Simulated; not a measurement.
Results of a calculation; reference values are marked as such.
All-electron atom: Xe30+ in [Ne] 3s2 3p4 3d6 4s2 (not the ground configuration).

Code: a radial shooting solver on a logarithmic mesh with Libxc functionals. Model: Dirac Kohn-Sham, PBE, spin-unpolarised, spherical densities, point nucleus; open shells fill j = l - 1/2 first.

Energy parts (eV):
| part | energy |
|---|---|
| total | -185370.882 |
| kinetic | 198048.706 |
| electron-nucleus | -418101.494 |
| Hartree | 38468.094 |
| exchange-correlation | -3786.188 |

Orbitals (lengths in bohr, moments of r in powers of bohr):
1s1/2: occ. 2; eigenvalue (eV) -35736.72; <r^2> 0.0009633; <r> 0.02665
2s1/2: occ. 2; eigenvalue (eV) -6684.417; <r^2> 0.01524; <r> 0.1135
2p1/2: occ. 2; eigenvalue (eV) -6373.443; <r^2> 0.01123; <r> 0.09560
2p3/2: occ. 4; eigenvalue (eV) -6044.925; <r^2> 0.01247; <r> 0.1013
3s1/2: occ. 2; eigenvalue (eV) -2261.525; <r^2> 0.09581; <r> 0.2898
3p1/2: occ. 2; eigenvalue (eV) -2138.059; <r^2> 0.08920; <r> 0.2776
3p3/2: occ. 2; eigenvalue (eV) -2066.235; <r^2> 0.09531; <r> 0.2873
3d3/2: occ. 4; eigenvalue (eV) -1863.221; <r^2> 0.07496; <r> 0.2537
3d5/2: occ. 2; eigenvalue (eV) -1847.053; <r^2> 0.07660; <r> 0.2567
4s1/2: occ. 2; eigenvalue (eV) -1095.999; <r^2> 0.3711; <r> 0.5747

The highest occupied level is 4s1/2 at -1096.0 eV. The density falls to 0.001 e/bohr^3 at r = 1.26 bohr.

Cost: the run behind this needed 0.11 s on one thread (processor not recorded).
